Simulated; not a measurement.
Values are calculated unless marked as measured or tabulated.
Dynamic dipole polarisability and lines of the actinium ion Ac+, [Rn] 7s2. Code: a radial shooting solver on a logarithmic mesh with Libxc functionals. Model: scalar-relativistic Kohn-Sham, LDA (Slater exchange, Perdew-Wang correlation), spin-polarised, spherical densities, finite nucleus; Fermi nuclear charge, rms radius of each element as measured or else 0.836 A^(1/3) + 0.57 fm. Time-dependent linear response with the Hartree and adiabatic LDA kernel, continuum included through the Sternheimer equations, no spin-orbit coupling, so fine structure and intercombination lines are absent. Lines are the poles of the dipole polarisability below minus the highest occupied eigenvalue, found on a grid refined at the orbital gaps; the lowest seven at most are given, and weak or close lines can be missed. The first line takes the name of the lowest orbital gap if no other gap lies below it; otherwise a line is named after a gap within 0.6 % of it, if that gap stands alone.

| photon energy (eV) | alpha (bohr^3) |
|---|---|
| 0 | 95.85 |
| 0.466 | 96.80 |
| 1.088 | 101.3 |
| 1.710 | 110.7 |
| 2.331 | 128.2 |
| 2.953 | 163.1 |
| 3.575 | 251.5 |
| 4.196 | 790.0 |
| 4.818 | -474.7 |
| 5.440 | -158.6 |
| 6.061 | -86.08 |
| 6.683 | -53.50 |
| 7.304 | -31.54 |
| 7.926 | -34.77 |
| 8.548 | -61.95 |
| 9.169 | -13.86 |

Lines (eV, oscillator strength): 4.446 (278.9 nm, 7s-7p), f = 2.27; 7.648 (162.1 nm, 7s-8p), f = 0.0467; 8.541 (145.2 nm, 7s-9p), f = 0.00606; 8.891 (139.5 nm, unassigned), f = 0.00204. Higher lines, where found, are left out when the end of the mesh affects them. Those listed give 89 % of the static polarisability (sum of f/w^2). Orbital energy gaps for comparison: 7s-7p 3.809 eV; 7s-8p 7.666 eV; 7s-9p 8.547 eV. At laser wavelengths: 1550 nm 98.71, 1064 nm 102.2, 780 nm 108.4, 532 nm 128.2, 355 nm 233.1, 266 nm -843.3, 193 nm -64.72 bohr^3.

Timing: the calculation behind this needed 24 s on one thread (processor not recorded).
